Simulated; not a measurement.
Values are calculated unless marked as measured or tabulated.
La37+, 20 electrons, occupied as [Ar] 3d2. Code: a radial shooting solver on a logarithmic mesh with Libxc functionals. Model: Dirac Kohn-Sham, exchange-only PBE, spin-unpolarised, spherical densities, finite nucleus; open shells fill j = l - 1/2 first; Fermi nuclear charge, rms radius 4.855 fm.

Unscreened Slater integrals over Kohn-Sham orbitals (cm^-1). Large and small components are both included. Empty in this configuration: 3d5/2.

integral          value
F0(3d3/2,3d3/2)  867590
F2(3d3/2,3d3/2)  445980
F0(3d3/2,3p3/2)  795210
F2(3d3/2,3p3/2)  378750
G1(3d3/2,3p3/2)  395820
G3(3d3/2,3p3/2)  265970
F0(3d3/2,3p1/2)  812850
G1(3d3/2,3p1/2)  425850
F0(3d3/2,3s1/2)  788870
G2(3d3/2,3s1/2)  305610
F0(3d3/2,3d5/2)  861950
F2(3d3/2,3d5/2)  444080
G2(3d3/2,3d5/2)  439400
G4(3d3/2,3d5/2)  284060
F0(3p3/2,3p3/2)  752770
F2(3p3/2,3p3/2)  377560
F0(3p3/2,3p1/2)  766700
G2(3p3/2,3p1/2)  380060
F0(3p3/2,3s1/2)  746880
G1(3p3/2,3s1/2)  484850
F0(3p3/2,3d5/2)  791020
F2(3p3/2,3d5/2)  379490
G1(3p3/2,3d5/2)  399960
G3(3p3/2,3d5/2)  268800
F0(3p1/2,3p1/2)  781800
F0(3p1/2,3s1/2)  760190
G1(3p1/2,3s1/2)  482820
F0(3p1/2,3d5/2)  808340
G3(3p1/2,3d5/2)  282810
F0(3s1/2,3s1/2)  742760
F0(3s1/2,3d5/2)  784900
G2(3s1/2,3d5/2)  308430
F0(3d5/2,3d5/2)  856480
F2(3d5/2,3d5/2)  442360
F4(3d5/2,3d5/2)  286050

Cost: the calculation behind this took 0.05 s of wall time on one thread (processor not recorded).
